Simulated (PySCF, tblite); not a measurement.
Isomers of C5H10FNSi2, one GFN2-xTB conformer each. Single-point energies are computed at PBE0/pcSseg-1 (PySCF, gas phase, no added dispersion term), electronic only.

Question: Rank them by PBE0/pcSseg-1 energy, lowest first (kJ/mol).
A. `[CH2:1]=[N:2][C@@H:3]1[SiH2:4][CH:5]=[CH:6][SiH2:7][C@@H:8]1[F:9]` with C1–N2–C3–Si4 -108°, N2–C3–Si4–C5 -56°, C3–Si4–C5–C6 -15°, C5–C6–Si7–C8 -11°, C6–Si7–C8–F9 171°
B. `[H]/[N:1]=[CH:2]\[C@@H:3]1[SiH2:4][CH:5]=[CH:6][SiH2:7][C@@H:8]1[F:9]` with N1–C2–C3–Si4 -91°, C2–C3–Si4–C5 -173°, C3–Si4–C5–C6 16°, C5–C6–Si7–C8 11°, C6–Si7–C8–F9 72°
C. `[N:1]#[C:2][C@H:3]([SiH3:4])[SiH2:5]/[CH:6]=[CH:7]\[CH2:8][F:9]` with C2–C3–Si5–C6 -54°, C3–Si5–C6–C7 -74°, C6–C7–C8–F9 6°

Answer: C (0.0), B (5.8), A (37.7).

As drawn, the lowest has a C≡N group, which the highest lacks; the highest has a C=N bond, which the lowest lacks. Neighbours about 10 kJ/mol apart or less (N#C[C@H]([SiH3])[SiH2]/C=C\CF and [H]/N=C\[C@@H]1[SiH2]C=C[SiH2][C@@H]1F) can change places with a better method, another conformer or zero-point energy. GFN2-xTB itself gives, in the same order: 0.0, 4.8, 1.0. Both levels put the same isomer lowest; measured from each level's own lowest isomer, the values differ by up to 36.7 kJ/mol (C=N[C@@H]1[SiH2]C=C[SiH2][C@@H]1F: 1.0 against 37.7).

Which frontier levels, dipoles and rotational constants go with these structures?

| SMILES | HOMO (eV, PBE0/pcSseg-1) | LUMO (eV) | dipole (D) | A, B, C (MHz) |
| --- | --- | --- | --- | --- |
| N#C[C@H]([SiH3])[SiH2]/C=C\CF | -7.99 | -0.92 | 4.40 | 1669, 705.1, 615.6 |
| [H]/N=C\[C@@H]1[SiH2]C=C[SiH2][C@@H]1F | -7.21 | -1.07 | 3.37 | 1725, 933.2, 743.0 |
| C=N[C@@H]1[SiH2]C=C[SiH2][C@@H]1F | -7.54 | -0.81 | 2.47 | 1362, 1174, 906.2 |

What happens when harmonic zero-point energies from GFN2-xTB frequencies are added?

```
                                SMILES  ZPE (kJ/mol)  electronic (kJ/mol)  with ZPE (kJ/mol)
         N#C[C@H]([SiH3])[SiH2]/C=C\CF         334.9                  0.0                0.0
[H]/N=C\[C@@H]1[SiH2]C=C[SiH2][C@@H]1F         346.6                  5.8               17.5
     C=N[C@@H]1[SiH2]C=C[SiH2][C@@H]1F         344.1                 37.7               46.9
```

The zero-point energies span 11.7 kJ/mol. The order is unchanged.

Wall-clock times with 19 atoms in the input: PBE0/pcSseg-1 NMR shielding in PySCF (3 runs), 50 s to 1.7 min each. They ran on one thread of Arm Neoverse N1 or Arm Neoverse V1. The times give a sense of scale. The hosts were shared, so the times are rough.
